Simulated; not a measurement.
Barrier from R1 + R2 to the saddle point P1, each structure at its B3LYP-D3(BJ)/def2-TZVP stationary point, reached from a drawn start; harmonic modes at that level show the others as minima.
R1: H atom, charge 0, multiplicity 2.
R2, H2 (SMILES [H][H]) (charge 0, multiplicity 1):
```json
[
 {"atom": "H", "x (Å)": "0.0000", "y (Å)": "0.0000", "z (Å)": "0.3720"},
 {"atom": "H", "x (Å)": "0.0000", "y (Å)": "0.0000", "z (Å)": "-0.3720"}
]
```
P1, H3, a first-order saddle point (one imaginary mode, 800i cm⁻¹) (charge 0, multiplicity 2):
| atom | x (Å) | y (Å) | z (Å) |
|---|---|---|---|
| H | 0.0000 | 0.0000 | -0.9336 |
| H | 0.0000 | 0.0000 | 0.0000 |
| H | 0.0000 | 0.0000 | 0.9336 |

P less R. No zero-point or thermal terms; singlets are restricted closed shells; open shells are unrestricted. One arrangement of each flexible species, with no search for the lowest. No counterpoise correction. No path was followed down from the saddle.

Programs: an electronic-structure code with Gaussian orbitals. All values are computed, each at the level named.

Total energies in hartree:

```json
[
 {"structure": "R1", "PBE/def2-TZVPPD": "-0.499616", "r2SCAN/def2-TZVPPD": "-0.499927", "CCSD(T)/aug-cc-pVQZ": "-0.499948"},
 {"structure": "R2", "PBE/def2-TZVPPD": "-1.166125", "r2SCAN/def2-TZVPPD": "-1.171304", "CCSD(T)/aug-cc-pVQZ": "-1.173865"},
 {"structure": "P1", "PBE/def2-TZVPPD": "-1.660030", "r2SCAN/def2-TZVPPD": "-1.667243", "CCSD(T)/aug-cc-pVQZ": "-1.658344"}
]
```

Task: Work out the barrier height at each level in kJ/mol (1 hartree = 2625.49964 kJ/mol), and say how far PBE/def2-TZVPPD lies from CCSD(T)/aug-cc-pVQZ.

Result: 
- PBE/def2-TZVPPD: (-1.660030) − (-0.499616) − (-1.166125) = 0.005711 hartree = 15.0 kJ/mol
- r2SCAN/def2-TZVPPD: (-1.667243) − (-0.499927) − (-1.171304) = 0.003988 hartree = 10.5 kJ/mol
- CCSD(T)/aug-cc-pVQZ: (-1.658344) − (-0.499948) − (-1.173865) = 0.015469 hartree = 40.6 kJ/mol
PBE/def2-TZVPPD less CCSD(T)/aug-cc-pVQZ: -25.6 kJ/mol. CCSD(T)/aug-cc-pVQZ is the level counted from, the highest shown, and no exact or measured value.
